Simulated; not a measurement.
Coupled-cluster run, `C[N](C)[Ti]1234([OH])([N](C)C)[C@H]5[C@@H]1[C@@H]2[C@@H]3[C@H]54`.

```yaml
crystal:
  periodic: [false, false, false]
  atoms:
    - {symbol: C, position_ang: [-2.583890, 0.001110, 0.386970]}
    - {symbol: N, position_ang: [-1.347542, -0.683249, 0.706517]}
    - {symbol: C, position_ang: [-1.535520, -1.554124, 1.832690]}
    - {symbol: Ti, position_ang: [0.021182, -0.288834, -0.559208]}
    - {symbol: O, position_ang: [-0.629534, -0.439506, -2.287490]}
    - {symbol: N, position_ang: [0.126379, 1.612658, -0.352744]}
    - {symbol: C, position_ang: [0.778283, 2.405056, -1.362885]}
    - {symbol: C, position_ang: [0.045884, 2.305427, 0.904105]}
    - {symbol: C, position_ang: [2.304122, -0.403767, 0.041578]}
    - {symbol: C, position_ang: [2.186606, -0.902695, -1.273970]}
    - {symbol: C, position_ang: [1.453334, -2.105783, -1.224237]}
    - {symbol: C, position_ang: [1.098779, -2.342029, 0.112950]}
    - {symbol: C, position_ang: [1.624618, -1.288523, 0.898945]}
    - {symbol: H, position_ang: [-2.437847, 0.731156, -0.412374]}
    - {symbol: H, position_ang: [-2.964582, 0.552819, 1.259370]}
    - {symbol: H, position_ang: [-3.367336, -0.703292, 0.072201]}
    - {symbol: H, position_ang: [-0.608358, -2.046946, 2.118204]}
    - {symbol: H, position_ang: [-2.283089, -2.333918, 1.621705]}
    - {symbol: H, position_ang: [-1.899926, -0.993172, 2.706638]}
    - {symbol: H, position_ang: [-1.432309, 0.024878, -2.533957]}
    - {symbol: H, position_ang: [1.815076, 2.662517, -1.088220]}
    - {symbol: H, position_ang: [0.803862, 1.873026, -2.316246]}
    - {symbol: H, position_ang: [0.244994, 3.354260, -1.522294]}
    - {symbol: H, position_ang: [-0.482507, 3.264399, 0.793256]}
    - {symbol: H, position_ang: [-0.487906, 1.703131, 1.640495]}
    - {symbol: H, position_ang: [1.042614, 2.538011, 1.315488]}
    - {symbol: H, position_ang: [2.799218, 0.510262, 0.333582]}
    - {symbol: H, position_ang: [2.555827, -0.425649, -2.170001]}
    - {symbol: H, position_ang: [1.146928, -2.691596, -2.076868]}
    - {symbol: H, position_ang: [0.505477, -3.169832, 0.470370]}
    - {symbol: H, position_ang: [1.507182, -1.165794, 1.965410]}
basis:
  gaussian: {orbitals: def2-SVP}
correlation: {method: ccsd_t}
```

```sh
$ dft run in.yaml --threads 10 --pin off --events-out ev --progress --plain --max-ram 110592MiB --backend cuda --devices 0, --max-vram 75GiB
```

Output of the program, abridged:

```
Functional definition: HF
3001 factors; integrals over basis functions are off by at most 1.4e-3 eV
mean field evaluation 1: about -37620.5728 eV, gradient 7.0e1 eV
mean field evaluation 2: about -37621.0091 eV, gradient 7.0e1 eV
mean field evaluation 4: about -37632.7685 eV, gradient 1.4e1 eV
mean field evaluation 8: about -37633.3449 eV, gradient 7.9e-1 eV
mean field evaluation 16: about -37633.3487 eV, gradient 2.4e-6 eV
mean field -37633.34873680 eV, -1383.0000572776 hartree, gradient 2.4e-6 eV, S^2 0.000000; 0 other end points of the search recorded, 0 dependent functions left out
17 core orbitals not correlated: weight in the atoms' cores, before any rotation towards them, 1.000 or more for the frozen orbitals, at most 0.000 for the correlated occupied ones
reference -37633.34873680 eV, -1383.0000572776 hartree; 41, 41 occupied and 231, 231 virtual orbitals, 3001 factors
second order -58.25448557 eV of doubles, -0.00000000 eV of singles
cycle   1  -57.82206575 eV  change    4.3e-1 eV  update   3.0e-1
cycle   2  -59.55827884 eV  change    -1.7e0 eV  update   2.1e-1
cycle   3  -60.29994343 eV  change   -7.4e-1 eV  update   6.9e-2
cycle   4  -60.39810579 eV  change   -9.8e-2 eV  update   2.8e-2
cycle   5  -60.37734541 eV  change    2.1e-2 eV  update   1.5e-2
cycle   6  -60.36959911 eV  change    7.7e-3 eV  update   7.4e-3
cycle   7  -60.37111352 eV  change   -1.5e-3 eV  update   3.9e-3
cycle   8  -60.36966900 eV  change    1.4e-3 eV  update   1.6e-3
cycle   9  -60.36964934 eV  change    2.0e-5 eV  update   7.6e-4
cycle  10  -60.37111113 eV  change   -1.5e-3 eV  update   4.0e-4
cycle  11  -60.37059278 eV  change    5.2e-4 eV  update   2.2e-4
cycle  12  -60.37019017 eV  change    4.0e-4 eV  update   1.1e-4
cycle  13  -60.37034138 eV  change   -1.5e-4 eV  update   4.5e-5
cycle  14  -60.37027936 eV  change    6.2e-5 eV  update   2.2e-5
perturbative correction -2.73121322 eV, -0.1003702346 hartree
Total energy: -37696.45022939 eV, -1385.3189943583 hartree
```

Hardware: 10 threads of an AMD EPYC 7R13 on a shared host and a whole NVIDIA H100 80 GB. Wall time 10 s, peak host memory 0.92 GiB.

MP2 recovers 92.3 % of the CCSD(T) correlation energy and the triples give 4.3 %; T1 = 0.0197.
